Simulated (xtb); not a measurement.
H$_{2}$P, charge +1, singlet, at a GFN2-xTB geometry (a state made from the parent by changing its charge); GFN2-xTB in xtb.

The xtb input:
```
$ xtb mol.xyz --gfn 2 --chrg 1 --grad --json

# file mol.xyz
3

P      0.00298876    -0.00086836     0.11361593
H     -0.02221062     1.04462925    -0.84419066
H     -0.02262082    -1.03160389    -0.86004835
```

Output, abridged:

```
   ID    Z sym.   atoms
    1   15 P      1
    2    1 H      2, 3

           -------------------------------------------------
          |                Calculation Setup                |
           -------------------------------------------------

           -------------------------------------------------
          |                 G F N 2 - x T B                 |
           -------------------------------------------------

          ...................................................
          :                      SETUP                      :
          :.................................................:
          :  # basis functions                  12          :
          :  # atomic orbitals                  11          :
          :  # shells                            5          :
          :  # electrons                         6          :
          :  max. iterations                   250          :
          :  Hamiltonian                  GFN2-xTB          :
          :  restarted?                      false          :
          :  GBSA solvation                  false          :
          :  PC potential                    false          :
          :  electronic temp.          300.0000000     K    :
          :  accuracy                    1.0000000          :
          :  -> integral cutoff          0.2500000E+02      :
          :  -> integral neglect         0.1000000E-07      :
          :  -> SCF convergence          0.1000000E-05 Eh   :
          :  -> wf. convergence          0.1000000E-03 e    :
          :  Broyden damping             0.4000000          :
          :  net charge                          1          :
          :  unpaired electrons                  0          :
          ...................................................

 iter      E             dE          RMSdq      gap      omega  full diag
   1     -2.9724291 -0.297243E+01  0.198E+01    2.61       0.0  T
   2     -3.0019123 -0.294832E-01  0.117E+01    2.17       1.0  T
   3     -3.0043167 -0.240440E-02  0.229E+00    1.67       1.0  T
   4     -3.0061724 -0.185570E-02  0.766E-01    1.90       1.0  T
   5     -3.0065295 -0.357051E-03  0.206E-01    1.83       1.0  T
   6     -3.0065504 -0.209766E-04  0.173E-02    1.85       3.3  T
   7     -3.0065503  0.119140E-06  0.200E-02    1.85       2.9  T
   8     -3.0065505 -0.201589E-06  0.849E-04    1.85      68.0  T
   9     -3.0065505 -0.284234E-09  0.103E-04    1.85     561.2  T

   *** convergence criteria satisfied after 9 iterations ***

         :::::::::::::::::::::::::::::::::::::::::::::::::::::
         ::                     SUMMARY                     ::
         :::::::::::::::::::::::::::::::::::::::::::::::::::::
         :: total energy              -2.991383497376 Eh    ::
         :: gradient norm              0.000002180014 Eh/a0 ::
         :: HOMO-LUMO gap              1.851414546484 eV    ::
         ::.................................................::
         :: SCC energy                -3.006550517305 Eh    ::
         :: -> isotropic ES            0.134499287754 Eh    ::
         :: -> anisotropic ES         -0.018636428875 Eh    ::
         :: -> anisotropic XC          0.005524002375 Eh    ::
         :: -> dispersion             -0.000310683589 Eh    ::
         :: repulsion energy           0.015167019929 Eh    ::
         :: add. restraining           0.000000000000 Eh    ::
         :: total charge               1.000000000000 e     ::
         :::::::::::::::::::::::::::::::::::::::::::::::::::::

           -------------------------------------------------
          |                Property Printout                |
           -------------------------------------------------

    * Orbital Energies and Occupations

         #    Occupation            Energy/Eh            Energy/eV
      -------------------------------------------------------------
         1        2.0000           -0.9218220             -25.0841
         2        2.0000           -0.7258945             -19.7526
         3        2.0000           -0.6912926             -18.8110 (HOMO)
         4                         -0.6232543             -16.9596 (LUMO)
         5                         -0.4328522             -11.7785
         6                         -0.3437820              -9.3548
         7                         -0.2483362              -6.7576
         8                         -0.2416859              -6.5766
         9                         -0.2375180              -6.4632
        10                          0.1914388               5.2093
        11                          0.6374117              17.3449
      -------------------------------------------------------------
                  HL-Gap            0.0680382 Eh            1.8514 eV
             Fermi-level           -0.6580240 Eh          -17.9057 eV

     #   Z          covCN         q      C6AA      α(0)
     1  15 P        1.951     0.636   151.041    23.217
     2   1 H        0.976     0.182     1.191     1.706
     3   1 H        0.976     0.182     1.191     1.706

 Mol. C6AA /au·bohr⁶  :        208.762797
 Mol. C8AA /au·bohr⁸  :       9795.651642
 Mol. α(0) /au        :         26.628613

Wiberg/Mayer (AO) data.
largest (>0.10) Wiberg bond orders for each atom

 ---------------------------------------------------------------------------
     #   Z sym  total        # sym  WBO       # sym  WBO       # sym  WBO
 ---------------------------------------------------------------------------
     1  15 P    1.928 --     2 H    0.964     3 H    0.964
     2   1 H    0.967 --     1 P    0.964
     3   1 H    0.967 --     1 P    0.964
 ---------------------------------------------------------------------------

Topologies differ in total number of bonds
Writing topology from bond orders to xtbtopo.mol

molecular dipole:
                 x           y           z       tot (Debye)
 q only:       -0.012       0.003      -0.449
   full:       -0.020       0.006      -0.772       1.964
molecular quadrupole (traceless):
                xx          xy          yy          xz          yz          zz
 q only:       -1.186       0.000       0.914       0.038       0.005       0.272
  q+dip:       -1.876       0.000       1.393       0.062       0.007       0.483
   full:        0.614       0.000       0.452      -0.044       0.012      -1.066

           -------------------------------------------------
          | TOTAL ENERGY               -2.991383497376 Eh   |
          | GRADIENT NORM               0.000002180014 Eh/α |
          | HOMO-LUMO GAP               1.851414546484 eV   |
           -------------------------------------------------

normal termination of xtb
```
